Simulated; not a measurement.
The gradient vanishes at this geometry of Al(Me)(OSiH3) (point group C1).

```xyz
10

Al     0.1652    -0.0886     1.3063
C     -1.3676     1.0900     1.6767
H     -2.1144     0.5718     2.2846
H     -1.8305     1.4091     0.7392
H     -1.0477     1.9742     2.2350
O      0.5390    -0.4151    -0.3162
Si     1.2471    -0.9980    -1.6585
H      0.2508    -1.7374    -2.4791
H      2.3600    -1.9265    -1.3173
H      1.7978     0.1202    -2.4705
```
Charge 0, spin multiplicity 2.

### Question
Minimum or saddle, according to PBE0/def2-TZVP, unrestricted?

### Answer
First-order saddle, 48i cm⁻¹. Harmonic wavenumbers (cm⁻¹): 48i, 26, 53, 86, 188, 503, 602, 633, 666, 732, 733, 956 (the lowest ones). The lowest imaginary mode moves mainly H5, H3, H4. Stepping along it and relaxing lowers the energy by 0.13 kcal/mol: the bonds are kept (that point against this one: another conformation, H–C–Al–O torsions 58/59/180° against 0/120/121°), and the point group is then Cs (minimum). At the final point <S²> = 0.75.
